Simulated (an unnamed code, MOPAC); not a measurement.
Molecule: GaI₂, net charge 0, doublet state. SMILES: [I][Ga][I]
Geometry from a B3LYP-D3(BJ)/def2-TZVP (unnamed code) optimisation:
```
Ga
I 1 2.5655
I 1 2.5655 2 121.56
```
Charge 0, spin multiplicity 2.

Wanted: vertical ionisation energy to the singlet, in eV. Conventions: dispersion terms only where a functional's name holds one; UHF or UKS for open shells; each state is the SCF solution reached for its charge and spin; LANL2DZ with its own core potentials from Na on; def2 sets with scalar-relativistic core potentials past Kr; no spin-orbit coupling. Ab initio and DFT rows: single points at B3LYP-D3(BJ) geometries (unnamed code). Semi-empirical rows: differences of heats of formation at the shared geometry for vertical values. The spin state of an ion or metal species was assumed, not searched.

```tsv
species	coefficient	E at B3LYP/LANL2DZ (unnamed code), Eh	E at PBE/def2-TZVPD (unnamed code), Eh	heat of formation at AM1 (MOPAC), kcal/mol
charge 1, singlet	+1	-24.58050	-2519.74441	230.68
charge 0, doublet	-1	-24.89840	-2520.04605	-12.66
```

 1 Eh = 27.2114 eV and 1 eV = 23.0605 kcal/mol.

Problem. Work the quantity out at each level.

Solution. 
- B3LYP/LANL2DZ: the sum of coefficient times E is 0.31790 Eh, or 8.650 eV. Result: 8.65 eV.
- PBE/def2-TZVPD: the sum of coefficient times E is 0.30164 Eh, or 8.208 eV. Result: 8.21 eV.
- AM1: the sum of coefficient times heat of formation is 243.34 kcal/mol, or 10.55 eV. The neutral doublet reached here is symmetry-broken: its two iodines, equivalent by geometry, carry charges of -0.07 and +0.21 e, so this value belongs to that solution.
